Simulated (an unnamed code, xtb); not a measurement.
# Relative energy of two isomers of C4H6BFO2

Structure X: `C=C[C@]1(F)COBO1`, a singlet. Structure Y: `C=C[C@@H]1OBO[C@H]1F`, a singlet. Both are isolated molecules in the gas phase, relaxed with PBE-D3(BJ)/def2-SVP, each in the lowest conformer that the search found.

Energies in hartree; the thermal terms are from GFN2-xTB frequencies at re-optimised GFN2-xTB minima (ideal gas, soft modes damped towards free rotors, one conformer each, 298.15 K, 1 atm) and include the zero-point energy:

```
                              X           Y
E, CCSD(T)/def2-SVP  −429.799048  −429.797505
    E, MP2/def2-SVP  −429.708210  −429.706832
  E, MP2/def2-TZVPP  −430.508382  −430.507951
  zero-point energy     0.099509     0.099922
       H(298 K) − E     0.107925     0.108261
       G(298 K) − E     0.067534     0.067769
```

Question: Correct the CCSD(T) difference for the basis set by the MP2 change, then work out ΔE, ΔE₀, ΔH and ΔG for X → Y in kJ/mol (1 Eh = 2625.50 kJ/mol) and the equilibrium ratio [Y]/[X].

Answer: 1. Differences Y − X: CCSD(T) +0.001543, MP2 in the small set +0.001378, MP2 in the large set +0.000431 Eh.
2. ΔE = +0.001543 + (+0.000431 − (+0.001378)) = +0.000596 Eh = +1.56 kJ/mol.
3. ΔE₀ = ΔE + ΔZPE = +0.000596 + (+0.000413) Eh = +2.65 kJ/mol.
4. ΔH = ΔE + (+0.000336) Eh = +2.45 kJ/mol.
5. ΔG = ΔE + (+0.000235) Eh = +2.18 kJ/mol, so ΔS = (ΔH − ΔG)/T = +0.9 J/(mol K).
6. kT = 0.9442 mEh, so K = [Y]/[X] = exp(−ΔG/kT) = exp(−0.88) ≈ 0.41.

The two are too close for this level to say which is favoured. An error of 4 kJ/mol in ΔG would change K by a factor of 5. Mirror images and further conformers aren't counted.

As drawn, both hold the same kinds of bond in the same numbers.

Other levels gave ΔE = −0.5 (GFN2-xTB); +8.1 (HF/STO-3G, GFN2-xTB geometries); +3.5 (r2SCAN-D4/def2-SVP, GFN2-xTB geometries); +2.7 (PBE-D3(BJ)/def2-SVP); +2.2 (HF/def2-SVP); +3.6 (MP2/def2-SVP); +4.1 (CCSD(T)/def2-SVP) kJ/mol. The correlated steps freeze 8 core orbitals. Programs: unnamed code, xtb 6.7.1.

Wall times with 14 atoms in the input: unnamed code (10 runs), 0.18 to 37 s each. They ran on 4 threads of Arm Neoverse V1. Each time covers all that its run computed. The hosts were shared with other jobs. The unnamed code was a development build.
